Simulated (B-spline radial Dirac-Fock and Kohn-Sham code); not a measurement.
# Magnetic form factor of the 5f shell of Cf¹⁷⁺

System: the Cf¹⁷⁺ ion in the configuration [Xe] 4f14 5d10 5f1 6s2.

Method: configuration-average Dirac-Fock orbitals. Computed with a radial atomic solver. ⟨j_K⟩ is the integral of the 5f radial density with the spherical Bessel function j_K(4πsr), s = sin θ/λ.

Hund's rules give S = 1/2, L = 3, J = 5/2 for 5f1, so g = 0.857, and the dipole approximation is F = ⟨j0⟩ + C₂⟨j2⟩ with C₂ = (2 − g)/g = 1.333.

```
s (Å⁻¹)     ⟨j0⟩     ⟨j2⟩    ⟨j4⟩    ⟨j6⟩  F (dipole)
      0   1.0000   0.0000  0.0000  0.0000      1.0000
   0.05   0.9848   0.0060  0.0000  0.0000      0.9929
   0.06   0.9782   0.0087  0.0000  0.0000      0.9898
   0.08   0.9616   0.0152  0.0001  0.0000      0.9819
    0.1   0.9406   0.0235  0.0002  0.0000      0.9719
   0.12   0.9154   0.0333  0.0004  0.0000      0.9598
   0.15   0.8707   0.0503  0.0010  0.0000      0.9379
   0.19   0.8000   0.0766  0.0024  0.0000      0.9022
   0.23   0.7196   0.1053  0.0050  0.0001      0.8599
   0.29   0.5886   0.1485  0.0113  0.0005      0.7865
   0.35   0.4556   0.1869  0.0211  0.0014      0.7048
   0.44   0.2738   0.2260  0.0421  0.0043      0.5751
   0.54   0.1194   0.2366  0.0704  0.0111      0.4348
   0.67   0.0060   0.2046  0.1047  0.0258      0.2788
   0.82  -0.0288   0.1350  0.1258  0.0479      0.1512
   1.02  -0.0024   0.0491  0.1159  0.0730      0.0630
   1.26   0.0345  -0.0006  0.0725  0.0808      0.0337
   1.55   0.0412  -0.0040  0.0245  0.0618      0.0359
```

Radial moments of the shell: ⟨r²⟩ = 0.8284, ⟨r⁴⟩ = 1.023, ⟨r⁶⟩ = 1.736 in powers of bohr.
